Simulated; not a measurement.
PBE against PBE0 for Si(OEt)4, multiplicity 1. Each level is taken at its own relaxed geometries (where no basis is named, def2-SVP; DFT functionals carry a dispersion term only where D3 is named).

The structure compared is the lowest at PBE0 among those that both levels reach and that pass the checks made (modes over 15 cm⁻¹, clear bonding, no singlet with degenerate open orbitals and, where defined, T1 under 0.022 for singlets or 0.03 for open shells and <S²> within 0.1 of the pure value). Its geometry at PBE0:

```xyz
33

C      3.1760     1.2965     0.2318
C      1.9045     1.9521     0.7302
O      0.9550     1.0010     1.1605
Si    -0.0992     0.1808     0.2027
O     -1.1976    -0.5199     1.2049
C     -1.8024     0.0851     2.3279
C     -2.4009    -0.9804     3.2161
O     -0.7117     1.2709    -0.8651
C     -1.4374     0.9698    -2.0377
C     -1.4674     2.1814    -2.9396
O      0.5573    -1.0316    -0.6959
C      0.9633    -2.2951    -0.2149
C      1.0917    -3.2602    -1.3702
H      3.9205     2.0569    -0.0510
H      2.9754     0.6672    -0.6491
H      3.6146     0.6588     1.0145
H      1.4678     2.5931    -0.0564
H      2.1256     2.6019     1.5932
H     -1.0557     0.6788     2.8846
H     -2.5893     0.7861     1.9926
H     -3.1457    -1.5724     2.6632
H     -2.8956    -0.5258     4.0879
H     -1.6204    -1.6664     3.5783
H     -2.4677     0.6702    -1.7698
H     -0.9757     0.1115    -2.5575
H     -2.0466     1.9719    -3.8518
H     -0.4474     2.4703    -3.2346
H     -1.9285     3.0371    -2.4238
H      0.2322    -2.6708     0.5229
H      1.9327    -2.1980     0.3086
H      1.8217    -2.8900    -2.1058
H      1.4258    -4.2472    -1.0158
H      0.1250    -3.3835    -1.8811
```
Charge 0, spin multiplicity 1.

| quantity | PBE | PBE0 | PBE − PBE0 |
|---|---|---|---|
| mean C–C bond (Å) | 1.521 | 1.512 | +0.009 |
| mean C–H bond (Å) | 1.111 | 1.102 | +0.009 |
| mean O–C bond (Å) | 1.428 | 1.411 | +0.016 |
| mean O–Si bond (Å) | 1.662 | 1.644 | +0.018 |
| highest mode (cm⁻¹) | 3071 | 3163 | -92 |
| harmonic zero-point energy (kcal/mol) | 173.52 | 179.60 | -6.08 |

The ab initio and DFT runs are restricted. PBE started from a stationary point reached with GFN2-xTB; PBE0 started from a stationary point reached with GFN2-xTB. Only some starts were tried; other isomers or loose complexes may lie lower. Modes are matched by rank, not by symmetry. 

PBE0 is itself an approximate functional, so these are differences between two approximations. Differences are taken before rounding.
Bonds are judged by distance (1.2 times the sum of covalent radii, 1.32 for bridging hydrogen, 1.5 where pieces are held stiffly; atoms across a flat four-ring of two O, N, S or halogen bridges, and doubly bridged s-block atoms, are not joined).
